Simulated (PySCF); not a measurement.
Someone meant to run PBE0/6-31G run with PySCF on C₃H₁₀FNSi (SMILES CC(C)N[SiH2]F), singlet, geometry from GFN2-xTB.

PySCF was given this input:
```python
from pyscf import gto, scf, dft

mol = gto.M(
    atom='''
Si    1.648751    0.129090   -0.193839
F     1.696183    0.606665    1.341913
N     0.115396   -0.596838   -0.388487
C    -1.141186   -0.029300    0.060870
C    -1.766897    0.872103   -1.005049
C    -2.097067   -1.154926    0.450483
H     1.922743    1.368827   -0.917997
H     2.642726   -0.914161   -0.371689
H    -0.021662   -1.221382   -1.168840
H    -0.916261    0.571097    0.947262
H    -1.987761    0.296494   -1.902603
H    -1.080323    1.673372   -1.267574
H    -2.691321    1.309741   -0.637287
H    -3.016201   -0.746641    0.862336
H    -1.632754   -1.795355    1.195749
H    -2.344222   -1.758637   -0.421233
''',
    basis='6-31g',
    charge=0,
    spin=0,
    verbose=4,
)

mf = dft.RKS(mol)
mf = mf.define_xc_('0.25*HF + 0.75*PBE, PBE', xctype='GGA')
mf.kernel()
```

What the program printed (banner, timings and long lists left out):

```
PySCF version 2.14.0

[INPUT] verbose = 4
[INPUT] num. atoms = 16
[INPUT] num. electrons = 58
[INPUT] charge = 0
[INPUT] spin (= nelec alpha-beta = 2S) = 0
[INPUT] symmetry False subgroup None
[INPUT] Mole.unit = angstrom
[INPUT] Symbol           X                Y                Z      unit          X                Y                Z       unit  Magmom
[...]
nuclear repulsion = 323.067033058777
number of shells = 52
number of NR pGTOs = 196
number of NR cGTOs = 78
basis = 6-31g
ecp = {}

******** <class 'pyscf.dft.rks.RKS'> ********
method = RKS
initial guess = minao
damping factor = 0
level_shift factor = 0
DIIS = <class 'pyscf.scf.diis.CDIIS'>
diis_start_cycle = 1
diis_space = 8
diis_damp = 0
SCF conv_tol = 1e-09
SCF conv_tol_grad = None
SCF max_cycles = 50
direct_scf = True
direct_scf_tol = 1e-13
XC library pyscf.dft.libxc version 7.1.2
    S. Lehtola, C. Steigemann, M. J. T. Oliveira, and M. A. L. Marques,  SoftwareX 7, 1–5 (2018)
XC functionals = LDA,VWN
    P. A. M. Dirac,  Math. Proc. Cambridge Philos. Soc. 26, 376 (1930)
    F. Bloch,  Z. Phys. 57, 545 (1929)
    S. H. Vosko, L. Wilk, and M. Nusair,  Can. J. Phys. 58, 1200 (1980)
radial grids:
    Treutler-Ahlrichs [JCP 102, 346 (1995); DOI:10.1063/1.469408] (M4) radial grids

becke partition: Becke, JCP 88, 2547 (1988); DOI:10.1063/1.454033
pruning grids: <function nwchem_prune>
grids dens level: 3
symmetrized grids: False
atomic radii adjust function: <function treutler_atomic_radii_adjust>
small_rho_cutoff = 0
Set gradient conv threshold to 3.16228e-05
Initial guess from minao.
tot grids = 187784
init E= -550.311426004175
[...]
cycle= 1 E= -549.905760490061  delta_E= 0.406  |g|= 0.344  |ddm|= 3.59
[...]
cycle= 2 E= -549.877503393696  delta_E= 0.0283  |g|= 0.492  |ddm|= 1.15
[...]
cycle= 3 E= -549.939082977946  delta_E= -0.0616  |g|= 0.0991  |ddm|= 0.652
[...]
cycle= 4 E= -549.940704104203  delta_E= -0.00162  |g|= 0.0416  |ddm|= 0.157
[...]
cycle= 5 E= -549.941039245262  delta_E= -0.000335  |g|= 0.00745  |ddm|= 0.0505
[...]
cycle= 6 E= -549.94105704563  delta_E= -1.78e-05  |g|= 0.00148  |ddm|= 0.013
[...]
cycle= 7 E= -549.941057435541  delta_E= -3.9e-07  |g|= 0.000872  |ddm|= 0.00275
[...]
cycle= 8 E= -549.941057601353  delta_E= -1.66e-07  |g|= 0.000233  |ddm|= 0.00124
[...]
cycle= 9 E= -549.941057613527  delta_E= -1.22e-08  |g|= 5.67e-05  |ddm|= 0.000316
[...]
cycle= 10 E= -549.941057614353  delta_E= -8.26e-10  |g|= 7.31e-06  |ddm|= 8.39e-05
[...]
Extra cycle  E= -549.941057614351  delta_E= 1.48e-12  |g|= 8.78e-06  |ddm|= 2.95e-05
converged SCF energy = -549.941057614351
```

Task: Find the mistake and give the fix.

Result: The hybrid was given through define_xc_ with an HF term. The run ends without an error, but the exact-exchange term is dropped: -549.94106 Eh against -563.92579 Eh for the correct input. Mend: mf.xc = 'pbe0'.
```diff
 mf = dft.RKS(mol)
-mf = mf.define_xc_('0.25*HF + 0.75*PBE, PBE', xctype='GGA')
+mf.xc = 'pbe0'
 mf.kernel()
```
